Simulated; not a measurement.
The zinc ion Zn3+, 27 electrons, occupied as [Ne] 3s1.5 3p6 3d9 4f0.5 (fractional occupations, a model configuration). All-electron calculation, scalar-relativistic Kohn-Sham, AM05, spin-polarised, spherical densities, finite nucleus; open shells are filled with parallel spins first; Fermi nuclear charge, rms radius 3.9283 fm. Program: a radial shooting solver on a logarithmic mesh with Libxc functionals.

Radial electron density D(r) = 4 pi r^2 rho(r):

r (bohr)  D(r) (e/bohr)  spin D(r)
0.001926         0.8855    0.00295
0.002569          1.495    0.00498
0.003427          2.490    0.00828
0.004607          4.134     0.0137
0.006145          6.614     0.0218
0.008196          10.26     0.0335
0.01093           15.29     0.0490
0.01458           21.58     0.0670
0.01945           28.38     0.0829
0.02614           34.20     0.0881
0.03487           36.55     0.0718
0.04651           34.61     0.0343
0.06203           30.55    0.00324
0.08273           29.64     0.0389
0.1103            35.05      0.180
0.1472            41.39      0.352
0.1979            38.34      0.422
0.2639            26.54      0.533
0.352             19.60       1.12
0.4695            22.45       2.00
0.6262            23.41       2.19
0.8351            16.15       1.45
1.123             7.060      0.591
1.498             2.114      0.168
1.997            0.4384     0.0499
2.664            0.1054     0.0604
3.553            0.1163      0.114
4.739            0.1294      0.129
6.372           0.06147     0.0615
8.498           0.01035     0.0104
11.33         0.0004664   0.000466

D(r) has 4 maxima, at r = 0.0351, 0.159, 0.564, 4.34 bohr, and minima at 0.0752, 0.361, 2.91 bohr, inside which lie 2.09, 10.94, 26.55 electrons.

Timing: the run behind this needed 0.15 s of wall time on one thread (processor not recorded).
